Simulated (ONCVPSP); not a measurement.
# Tm (Z = 69): ONCV pseudisation with PBE, scalar-relativistic reference atom.

Tm (Z = 69), optimised norm-conserving Vanderbilt (ONCV), made with ONCVPSP 4.0.1 (PBE, scalar-relativistic). Core [Kr], reference 4d10 4f13 5s2 5p6 6s2. Waves: 5s+6s: rc 1.65 bohr, ncon 3, nbas 6, qcut 6.4 1/bohr, 2 projectors; 5p: rc 2.10 bohr, ncon 3, nbas 6, qcut 8.1 1/bohr, 3 projectors, debl 2.7 Ha; 4d: rc 0.75 bohr, ncon 5, nbas 9, qcut 19.3 1/bohr, 2 projectors, debl 3.7 Ha; 4f: rc 0.75 bohr, ncon 3, nbas 8, qcut 23.8 1/bohr, local. Local part: the f channel. Core correction: Teter function, fcfact 5, rcfact 1.15.

In the d channel the program set the typed energies aside and used -6.306, 0.250 Ha.

Calculated quality:

* Cutoffs needed: 221 Ha and 438 Ha (the cutoffs (Ha) at which the residual kinetic energy of the hardest occupied pseudo-wave falls to 1 and 0.1 mHa per electron)
* Ghost test: ghosts flagged at negative energy: s at -1356.5 eV, s at -39.1 eV, p at -602.3 eV; no localised positive-energy state flagged; a true bound ghost makes a file unfit for plane-wave use
* Configuration tests: tests left out (the all-electron energies of this program are off by 10 to 40 meV for near-neutral 4f atoms)
* rms error of d²Exc/dni dnj: 3.87 mHa without and 3.26 mHa with the model core

Generation and tests took about 5.3 s on one core of a shared server CPU.
